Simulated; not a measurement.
Species: Hs XVI. Configuration: [Rn] 5f7. All-electron calculation, Dirac Kohn-Sham, Slater X-alpha with alpha = 0.719, spin-unpolarised, spherical densities, point nucleus; open shells fill j = l - 1/2 first. Program: a radial shooting solver on a logarithmic mesh with Libxc functionals.

Normalised radial functions P(r) = r R(r) (large component), r in bohr:

```
   r/bohr * 5d3/2, o 6p1/2, + 5f7/2 (the largest magnitude, 1.49, reaches the edge; | marks zero, & curves that meet)
 0.001257                             &o
 0.001663                             &o
   0.0022                             &o
 0.002911                             & o
 0.003883                             & o
 0.005138                             &  o
 0.006798                             &  o
 0.009067                             &   o
    0.012                             +*   o
  0.01587                             + *  o
  0.02117                             +  * o
  0.02801                             +  o *
  0.03706                             |&     *
  0.04904                          o  | +       *
  0.06541                      o      |  +        *
  0.08654                       o     |     +   *
   0.1145                            o| *       +
   0.1527                    *        |      o     +
   0.2021             *               |        o    +
   0.2674                  *          o      +
   0.3566                 o      +    |      *
   0.4718           +      o          |                       *
   0.6243     +                       |     o                    *
    0.826        +                    |                *   o
    1.102                 +           |      *             o
    1.458                         +   |*        o
    1.929                            +*  o
    2.572                             &
    3.404                             &
```

5d3/2: eigenvalue -533.66 eV, 2 radial nodes at r = 0.122, 0.323 bohr, <r> = 0.603 bohr, 90 % of the charge inside 0.865 bohr. 6p1/2: eigenvalue -336.22 eV, 4 radial nodes at r = 0.0385, 0.117, 0.267, 0.572 bohr, <r> = 0.975 bohr, 90 % of the charge inside 1.36 bohr. 5f7/2: eigenvalue -330.79 eV, 1 radial node at r = 0.321 bohr, <r> = 0.714 bohr, 90 % of the charge inside 1.05 bohr.

Time and hardware: the calculation behind this needed 0.26 s of wall time on one thread (processor not recorded).
